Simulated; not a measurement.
`[CH3][Ge]([CH3])([CH3])[F]` + H₂O → `[CH3][Ge]([CH3])([OH])[F]` + CH₄ at 500 K and 1 bar (formal hydrolysis of a Ge–C bond).

Computed with an electronic-structure code on PBE0-D4/def2-TZVP structures; ΔE is electronic, products minus reactants. CBS: MP2 limit from def2 TZ/QZ plus the TZ coupled-cluster correction, frozen cores. This one scheme is used for every species. For Ge outer-core shells are correlated without core-valence functions, which leaves a few kJ/mol of doubt a bond. Scalar relativity is left out up to krypton. One conformer a species, not always the lowest.

```tsv
species	CCSD(T)/CBS energy (Eh)	H − E (kJ/mol)	S (J/(mol·K))
`[CH3][Ge]([CH3])([CH3])[F]`	-2295.55701	352.1	456.6
H₂O	-76.37941	73.2	206.3
`[CH3][Ge]([CH3])([OH])[F]`	-2331.49638	289.2	451.4
CH₄	-40.46206	135.6	206.8
```

H − E and S are ideal-gas, rigid-rotor, harmonic terms from PBE0-D4/def2-TZVP, for one conformer and one mirror image of each species. 1 Eh = 2625.50 kJ/mol, R = 8.31446 J/(mol·K).

Problem. By hand: ΔE, ΔH, ΔS and ΔG.

Solution. ΔE = (-2331.49638) + (-40.46206) − (-2295.55701) − (-76.37941) = -0.02202 Eh = -57.8 kJ/mol. Δ(H − E) = 289.2 + 135.6 − 352.1 − 73.2 = -0.5, so ΔH = -58.3 kJ/mol. ΔS = 451.4 + 206.8 − 456.6 − 206.3 = -4.7 J/(mol·K). ΔG = -58.3 − 500 × (-4.7)/1000 = -55.9 kJ/mol.

Problem. By hand: the equilibrium constant, and the temperature at which ΔG would vanish if ΔH and ΔS stayed fixed.

Solution. log₁₀ K = −ΔG/(RT ln 10) = 5.8. ΔG = 0 at ΔH/ΔS = 12404 K, far beyond where these terms or the molecules hold.

The number of gas molecules stays the same, so ΔS is small and ΔH decides. A doubt of 5 kJ/mol in ΔE shifts log₁₀ K by 0.5 here. Other conformers and mirror images would add mixing entropy, several J/(mol·K) or more a flexible species. These are equilibria of isolated gas molecules and say nothing of rates. Largest T1 diagnostic: 0.011 (customary marks: 0.02 for closed shells, 0.045 for open ones).

Wall-clock times of runs on species here (3 to 14 atoms): PBE0-D4/def2-TZVP relaxation (4 runs), 0.8 to 25 s each on 2 to 4 threads, plus one NVIDIA H100 GPU for one of the runs; PBE0-D4/def2-TZVP vibrational analysis (4 runs), 0.8 s to 3.9 min each on 2 to 4 threads, plus one NVIDIA H100 GPU for one of the runs. They ran on AMD EPYC 7R13 or Arm Neoverse V2 (where recorded). Some hosts and some GPUs were shared, so the times are rough. The program was a development build.
